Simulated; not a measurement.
Reactions of CH$_{3}$GaO$_{3}$ (`O=[CH][Ga]([OH])[OH]`).

Computed with an electronic-structure code on PBE0-D4/def2-TZVP structures; ΔE is electronic, products minus reactants. CCSD(T)/CBS is the MP2 limit (def2-TZVPP, def2-QZVPP) plus CCSD(T) − MP2 in def2-TZVPP, frozen cores. This one scheme is used for every species. DFT in def2-TZVPP. For Ga, Se outer-core shells are correlated without core-valence functions, which leaves a few kJ/mol of doubt a bond. Scalar relativity is left out up to krypton. Each species was taken in one conformer, which may not be the lowest.

| reaction | PBE0-D4 (kcal/mol) | MP2/CBS(def2) (kcal/mol) | PBE-D4 (kcal/mol) | CCSD(T)/CBS(def2) (kcal/mol) |
| --- | --- | --- | --- | --- |
| `O=[CH][Ga]([OH])[OH]` + `CC(C)S[SiH3]` → `C[CH](C)[Ga]([OH])[OH]` + `O=CS[SiH3]` | -14.5 | -15.4 | -15.3 | -14.2 |
| `O=[CH][Ga]([OH])[OH]` + fluoromethane → `[OH][Ga]([OH])[CH2]F` + `C=O` | 1.3 | 0.1 | 2.0 | 0.4 |
| `O=[CH][Ga]([OH])[OH]` + H₂Se → `[OH][Ga]([OH])[SeH]` + `C=O` | -28.6 | -30.9 | -26.3 | -29.2 |
| `O=[CH][Ga]([OH])[OH]` + `B[SeH]` → `B[Se]C=O` + `[OH][GaH][OH]` | -6.8 | -7.2 | -7.7 | -5.5 |
| `O=[CH][Ga]([OH])[OH]` + dimethylamine → `CN(C)C=O` + `[OH][GaH][OH]` | -25.3 | -24.3 | -24.7 | -22.3 |

Largest T1 diagnostic: 0.017, for `O=CS[SiH3]`.

Wall times of runs on species here: PBE0-D4/def2-TZVP vibrational analysis (11 runs), 4 s to 2.1 min each. They ran on 2 to 4 threads of various AMD EPYC and Arm Neoverse processors (where recorded), plus one NVIDIA H100 GPU for 2 of the runs. Some shared hosts and GPUs; development build.
